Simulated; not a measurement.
Species: Ba52+. Configuration: [He] 2s1.75 2p0.25 (fractional occupations, a model configuration).

All-electron calculation, Dirac Kohn-Sham, XLYP, spin-unpolarised, spherical densities, finite nucleus; open shells fill j = l - 1/2 first; Fermi nuclear charge, rms radius 4.8378 fm. Program: a radial shooting solver on a logarithmic mesh with Libxc functionals.

Energy parts (eV):
part                      energy
total                 -109213.80
kinetic                120019.98
electron-nucleus      -231770.64
Hartree                  3883.33
exchange-correlation    -1346.48

Orbitals (lengths in bohr, moments of r in powers of bohr; <r^-3> diverges for s and p1/2; r(90%) holds 90 % of the orbital's charge):
orbital  occ.  eigenvalue (eV)  r(90%)  <r^-3>  small-component weight
1s1/2       2        -42562.12  0.0458       -                4.31e-02
2s1/2    1.75        -10302.06   0.159       -                1.04e-02
2p1/2    0.25        -10157.86   0.140       -                1.03e-02
2p3/2       0        -9713.925   0.147    7267                9.82e-03

The highest occupied level is 2p1/2 at -10157.9 eV. The electron density at the nucleus is 3.141e+05 e/bohr^3.

Run on one thread of a shared host, so times are rough (Arm Neoverse N1): 0.05 s of CPU time, 0.05 s wall, 13 iterations on 2189 mesh points.
